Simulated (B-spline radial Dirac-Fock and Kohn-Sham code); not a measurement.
Scattering functions of Ds⁷⁹⁺

System: darmstadtium as Ds⁷⁹⁺, configuration 1s2 2s2 2p6 3s2 3p6 3d10 4s2 4p1 (predicted ground configuration).

The run's input, task.json:

```json
{"items": [{
  "Z": 110,
  "q": 79,
  "cfg": [[1, 0, 2], [2, 0, 2], [2, 1, 6], [3, 0, 2], [3, 1, 6], [3, 2, 10], [4, 0, 2], [4, 1, 1]],
  "A": 282,
  "rrms": 6.0522,
  "do": ["scatter"],
  "s": [0.0, 0.04, 0.05, 0.06, 0.08, 0.09, 0.11, 0.14, 0.17, 0.21, 0.25, 0.31, 0.38, 0.46, 0.56, 0.69, 0.84, 1.02, 1.25, 1.53, 1.87, 2.28, 2.79],
  "pz": [0, 0.1, 0.2, 0.3, 0.4, 0.5, 0.6, 0.8, 1.0, 1.2, 1.4, 1.6, 1.8, 2.0, 2.5, 3.0, 4.0, 5.0, 7.0, 10.0, 15.0, 20.0, 30.0, 40.0, 60.0, 100.0],
  "hv_scatter": [1000, 5000, 17479.3, 30000, 50000, 100000, 200000, 1000000]
}]}
```

Run with: `python xray_run.py task.json out`

The computed values come from a radial atomic solver: Dirac-Fock orbitals of the configuration average with a finite nucleus. f₀ is the Fourier transform of the spherical electron density, S the Waller-Hartree incoherent function, and s = sin θ/λ.

| s (Å⁻¹) | f₀ | S |
| --- | --- | --- |
| 0 | 31.000 | 0.000 |
| 0.04 | 30.995 | 0.006 |
| 0.05 | 30.992 | 0.009 |
| 0.06 | 30.988 | 0.013 |
| 0.08 | 30.979 | 0.023 |
| 0.09 | 30.974 | 0.029 |
| 0.11 | 30.961 | 0.043 |
| 0.14 | 30.937 | 0.069 |
| 0.17 | 30.907 | 0.102 |
| 0.21 | 30.858 | 0.155 |
| 0.25 | 30.800 | 0.218 |
| 0.31 | 30.693 | 0.333 |
| 0.38 | 30.541 | 0.496 |
| 0.46 | 30.331 | 0.717 |
| 0.56 | 30.018 | 1.042 |
| 0.69 | 29.532 | 1.535 |
| 0.84 | 28.870 | 2.181 |
| 1.02 | 27.953 | 3.034 |
| 1.25 | 26.629 | 4.190 |
| 1.53 | 24.866 | 5.614 |
| 1.87 | 22.633 | 7.285 |
| 2.28 | 19.990 | 9.167 |
| 2.79 | 16.984 | 11.308 |

f₀ starts at the number of electrons, 31. The sum of ⟨r²⟩ over the electrons is 0.4376 bohr².
